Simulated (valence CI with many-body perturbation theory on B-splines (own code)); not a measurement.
## Md⁸⁵⁺: calculated level list

Computed by relativistic CI+MBPT: six valence electrons over a frozen Dirac-Fock core [Ne], radial functions for each j: 9 s, 9 p, 8 d, 6 f, 3 g, 1 h, with the one-electron correlation potential Σ1, the two-electron term Σ2, the three-electron term Σ3, Breit, model QED; selected CI, second order for the rest, scaled by the run's own slope (own B-spline code, finite nucleus).

The last digits are not significant, and no measured levels were compared; by estimate large intervals hold to a few tenths of a per cent, small ones and those within an open d or f shell to about a per cent. Among the levels kept, up to 1400 cm⁻¹ of a level comes from second order outside the variational space, and about a tenth of that is noise between levels of different J, which matters for small intervals.

Levels 46 to 57 of 57, with energies above the lowest level, (3s^2 3p1/2^2 3p3/2^2) J=2. "Leading %" is the weight of the configuration and term that name the level; weights of strongly mixed levels are sums over their largest components and can fall short, so below about 35 % the name and the second component can differ from the true leading terms, or belong to a minority configuration. In the jj column 3d3/2^4 stands for four electrons in 3d with j = 3/2.

| No. | Configuration | Term | J | E (eV) | Leading % | g | Second component | Leading jj |
| --- | --- | --- | --- | --- | --- | --- | --- | --- |
| 46 | 3s²3p²3d² | ³G | 3 | 2361.6 | 17 | 0.938 | 16 % 3s3p⁴3d ³G | 3s 3p1/2^2 3p3/2^2 3d3/2 (51 %) |
| 47 | 3s²3p³3d | ³D° | 1 | 2363.3 | 50 | 0.829 | 28 % 3s²3p³3d ¹P° | 3s^2 3p1/2 3p3/2^2 3d5/2 (99 %) |
| 48 | 3s²3p³3d | ¹S° | 0 | 2366.1 | 57 |  | 42 % 3s²3p³3d ³P° | 3s^2 3p1/2 3p3/2^2 3d5/2 (99 %) |
| 49 | 3s3p⁴3d | ³D | 2 | 2372.4 | 28 | 1.114 | 15 % 3s3p⁴3d ¹D | 3s 3p1/2^2 3p3/2^2 3d3/2 (81 %) |
| 50 | 3s²3p²3d² | ⁵G | 3 | 2385.5 | 22 | 0.953 | 15 % 3s²3p²3d² ³F | 3s^2 3p1/2 3p3/2 3d3/2^2 (71 %) |
| 51 | 3s²3p²3d² | ³H | 4 | 2386.2 | 36 | 0.973 | 17 % 3s²3p²3d² ¹G | 3s^2 3p1/2 3p3/2 3d3/2^2 (94 %) |
| 52 | 3s²3p³3d | ³D° | 2 | 2387.9 | 43 | 1.271 | 40 % 3s²3p³3d ³P° | 3s^2 3p1/2 3p3/2^2 3d5/2 (100 %) |
| 53 | 3s²3p³3d | ¹F° | 3 | 2397.0 | 36 | 1.095 | 33 % 3s²3p³3d ³F° | 3s^2 3p1/2 3p3/2^2 3d5/2 (100 %) |
| 54 | 3s3p⁴3d | ³D | 1 | 2398.1 | 22 | 0.603 | 17 % 3s²3p²3d² ⁵F | 3s 3p1/2^2 3p3/2^2 3d3/2 (58 %) |
| 55 | 3s²3p³3d | ³D° | 2 | 2402.1 | 49 | 1.125 | 16 % 3s²3p³3d ¹D° | 3s^2 3p1/2 3p3/2^2 3d5/2 (99 %) |
| 56 | 3s²3p³3d | ³S° | 1 | 2404.1 | 41 | 1.340 | 29 % 3s²3p³3d ¹P° | 3s^2 3p1/2 3p3/2^2 3d5/2 (98 %) |
| 57 | 3s3p⁴3d | ³D | 2 | 2404.2 | 17 | 0.920 | 12 % 3s3p⁴3d ³F | 3s 3p1/2^2 3p3/2^2 3d3/2 (64 %) |

Cost: the calculation behind this took 7.6 min (wall time) on one thread of Intel Xeon at 2.3 GHz. The host was shared with other jobs, which can slow a run.
